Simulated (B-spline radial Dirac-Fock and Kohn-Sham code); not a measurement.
Ionisation of each subshell: Db⁸⁰⁺

System: Db⁸⁰⁺ in the configuration [Ar] 3d7 (predicted ground configuration); nuclear rms radius 5.9599 fm (A = 268).

Level of theory: Dirac-Fock energy differences between relaxed states, corrected for Breit and QED terms; a B-spline atomic structure program. The model has no electron correlation. Energies are counted from the vacuum level.

All terms are in eV, carry their sign (relaxation lowers the binding energy) and add up to the binding energy; ⟨r⟩ is the mean radius of the orbital in the initial state.

```
subshell  −ε (Koopmans)  relaxation    Breit  self-energy  vacuum polarisation  binding energy  ⟨r⟩ (bohr)
      1s       168548.5      -60.51  -766.86      -601.51               186.33        167306.0       0.011
      2s        38468.8      -18.90  -103.93      -110.13                33.80         38269.6       0.045
   2p1/2        37509.0      -24.43  -171.46       -19.11                 6.69         37300.7       0.036
   2p3/2        29863.8      -17.16   -79.54       -10.86                -0.77         29755.4       0.048
      3s        14359.9       -2.88   -25.04       -27.61                 8.64         14313.0       0.116
   3p1/2        13942.9       -3.73   -40.44        -5.91                 1.99         13894.8       0.108
   3p3/2        11979.7       -2.38   -18.38        -3.68                -0.20         11955.1       0.127
      3d        11198.7       -3.26   -13.61         0.38                -0.22         11182.0       0.114
```

For the deepest level, K (1s), the Breit terms make up -0.458 % of the binding energy, QED -0.248 % and orbital relaxation -0.036 %.

Spin-orbit splittings: 2p 7545.2 eV, 3p 1939.8 eV.

Going to the tabulated ground configuration of the next ion removes an electron from M4,5 (3d), computed at 11182.0 eV. NIST lists 11040 ± 150 eV as the ionisation energy of this species (theoretical), -142.02 eV from the computed value, within the stated uncertainty.
